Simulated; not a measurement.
Consider the isomerisation: `N[SiH]1C=CN1` → `C/N=C1\N[SiH2]1`.

Program: an electronic-structure code. Geometries: PBE0-D4/def2-TZVP. ΔE: electronic, gas phase. CCSD(T)/CBS adds triple-zeta CCSD(T) − MP2 to the extrapolated MP2 energy (def2 sets, frozen cores). Each species was taken in one conformer, which may not be the lowest.

`N[SiH]1C=CN1`:

```xyz
11

N    -0.619   -1.304   -1.452
Si   -0.422   -0.487    0.021
C     1.219   -0.134    0.755
C     0.819    1.157    0.797
N    -0.376    1.303    0.070
H    -1.474   -1.771   -1.699
H    -0.013   -1.158   -2.241
H    -1.486   -1.014    0.911
H     2.133   -0.558    1.135
H     1.285    2.015    1.280
H    -1.066    1.950    0.421
```

`C/N=C1\N[SiH2]1`:

Z-matrix (Å, degrees):
```
C
N 1 1.448
H 1 1.091 2 109.3
H 1 1.096 2 110.4 3 117.7
H 1 1.099 2 113.8 3 -120.9
C 2 1.256 1 117.3 3 150.7
Si 6 1.823 2 158.0 1 175.6
N 6 1.390 2 138.8 1 -0.4
H 7 1.482 6 124.6 2 85.9
H 7 1.482 6 122.0 2 -76.1
H 8 1.008 6 131.5 2 12.6
```

| species | CCSD/def2-TZVPP energy (Eh) |
| --- | --- |
| `N[SiH]1C=CN1` | -478.04700 |
| `C/N=C1\N[SiH2]1` | -477.96623 |

Q: Work out ΔE.

A: ΔE = (-477.96623) − (-478.04700) = 0.08077 Eh = +212.1 kJ/mol. CCSD(T)/CBS gives +215.8 kJ/mol.

Largest T1 diagnostic among the species: 0.014.

From PBE to PBE0 (25 % exact exchange), in def2-TZVPP and without D4, ΔE moves by +17.1 kJ/mol. In def2-TZVPP, CCSD(T) changes the Hartree–Fock value by −9.3 kJ/mol (the triples alone add −3.8 kJ/mol) and MP2 changes it by −3.0 kJ/mol.

Wall times of runs on species here (11 atoms): PBE0-D4/def2-TZVPP single point (2 runs), 2.5 to 2.6 s each; PBE0-D4/def2-TZVP relaxation (2 runs), 29 to 60 s each; CCSD(T)/def2-TZVPP single point (2 runs), 1.8 to 2.1 min each; PBE0-D4/def2-TZVP vibrational analysis, 2.2 min. They ran on 4 threads of Arm Neoverse V2 (where recorded). Some hosts were shared, so the times are rough. The program was a development build.
